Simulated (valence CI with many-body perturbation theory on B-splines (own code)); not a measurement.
Basis-set convergence for Ac LIX

Calculated by configuration interaction combined with many-body perturbation theory (CI+MBPT): three valence electrons over a frozen Dirac-Fock core [Ar] 3d10, radial functions for each j: 9 s, 9 p, 8 d, 6 f, 3 g, 1 h, with the one-electron correlation potential Σ1 (screened to all orders), the two-electron term Σ2, the three-electron term Σ3, Breit, model QED; selected single and double excitations, second order for the rest, scaled by the run's own slope (own B-spline code, finite nucleus).

No measured spectrum was set against this ion. As an estimate, large intervals hold to a few tenths of a per cent, small ones and those within an open d or f shell to about a per cent.

The reference run has the lowest level (4s^2 4p1/2) J=1/2 and an ionisation energy of 3893.81 eV. Its largest variational space holds 8703 state functions.

Levels are named by their leading jj configuration (3d3/2^4 stands for four electrons in 3d with j = 3/2), which in mixed levels can hold well under half, so a name can repeat and another be missing. Letters in brackets count levels of one name in rising energy.

Changed runs:
A. basis 6 s, 6 p, 5 d, 3 f, 1 g
B. basis 5 s, 5 p, 4 d, 2 f

Excitation energies of the reference run in cm⁻¹, and shifts in cm⁻¹:

```tsv
Level	Reference	A	B
(4s 4p1/2^2) J=1/2	1115810	-6.0	+42
(4s^2 4p3/2) J=3/2	2129390	-59	-143
(4s 4p1/2 4p3/2) J=3/2 [a]	3096520	-220	-733
(4s 4p1/2 4p3/2) J=5/2	3188420	-77	-185
(4s 4p1/2 4p3/2) J=3/2 [b]	3311710	+4.3	+155
(4s 4p1/2 4p3/2) J=1/2	3331180	+3.7	+173
(4s^2 4d3/2) J=3/2	3877650	+120	+842
(4s^2 4d5/2) J=5/2	4300600	+58	+595
(4p1/2^2 4p3/2) J=3/2	4421070	-68	-121
(4s 4p1/2 4d3/2) J=3/2 [a]	4758390	-173	-388
(4s 4p1/2 4d3/2) J=5/2	4843830	-46	+126
(4s 4p1/2 4d3/2) J=1/2	4980160	+75	+780
Ionisation energy (eV)	3893.81	-0.03	-0.10
```

Run times: 3 timed runs behind this needed 18 to 30 s of wall time each, on one thread of Arm Neoverse V2. The hosts were shared with other jobs, which can slow a run.
